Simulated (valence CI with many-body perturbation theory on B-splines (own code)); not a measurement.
Results of a calculation; reference values are marked as such.
## Basis-set convergence for Ac¹⁶⁺

Level of theory: valence CI with perturbative core correlation (CI+MBPT): five valence electrons over a frozen Dirac-Fock core [Xe] 4f14, radial functions for each j: 7 s, 7 p, 8 d, 6 f, 4 g, 1 h, with the one-electron correlation potential Σ1, the two-electron term Σ2, the three-electron term Σ3, Breit, model QED; selected CI, second order for the rest, scaled by the run's own slope (own B-spline code, finite nucleus).

No measured levels were compared; by estimate terms of the open shell hold to 2 to 4 % of their energy, and close levels can change places. Among the levels kept, up to 390 cm⁻¹ of a level comes from second order outside the variational space, and about a tenth of that is noise between levels of different J, which matters for small intervals. Only levels of the ground parity were solved; by the run's estimate the other parity begins above the list, which can be wrong where configurations are misplaced.

The reference run has the lowest level (5d3/2^4 5d5/2) J=5/2 and an ionisation energy of 356.544 eV. Its largest variational space holds 19997 state functions.

Levels are named by their leading jj configuration (3d3/2^4 stands for four electrons in 3d with j = 3/2), which in mixed levels can hold well under half, so a name can repeat and another be missing. Letters in brackets count levels of one name in rising energy.

Changed runs:
A. basis 6 s, 6 p, 5 d, 5 f, 1 g
B. basis 5 s, 5 p, 4 d, 4 f

Excitation energies of the reference run in cm⁻¹, and shifts in cm⁻¹:

```
                      Level  Reference       A       B
(5d3/2^3 5d5/2^2) J=5/2 [a]      41040    -144    -204
(5d3/2^3 5d5/2^2) J=7/2 [a]      60335    +6.7    +660
(5d3/2^3 5d5/2^2) J=3/2 [a]      62249     +26    +578
   (5d3/2^3 5d5/2^2) J=11/2      64686     +85    +710
    (5d3/2^3 5d5/2^2) J=9/2      70043     +44    +946
(5d3/2^3 5d5/2^2) J=5/2 [b]      73230     +24    +986
    (5d3/2^3 5d5/2^2) J=1/2      76506     +62    +925
(5d3/2^3 5d5/2^2) J=7/2 [b]      82192    +140   +1474
(5d3/2^2 5d5/2^3) J=5/2 [a]     101815     -56    +298
(5d3/2^3 5d5/2^2) J=3/2 [b]     102037    +212   +1455
(5d3/2^2 5d5/2^3) J=7/2 [a]     112321     -86    +632
   (5d3/2^2 5d5/2^3) J=11/2     115448    +4.0    +643
     Ionisation energy (eV)    356.544  -0.073  -0.177
```

Time and hardware: 3 timed runs behind this needed 75 s to 3.8 min of wall time each, on one thread of Arm Neoverse V2. The hosts were shared with other jobs, which can slow a run.
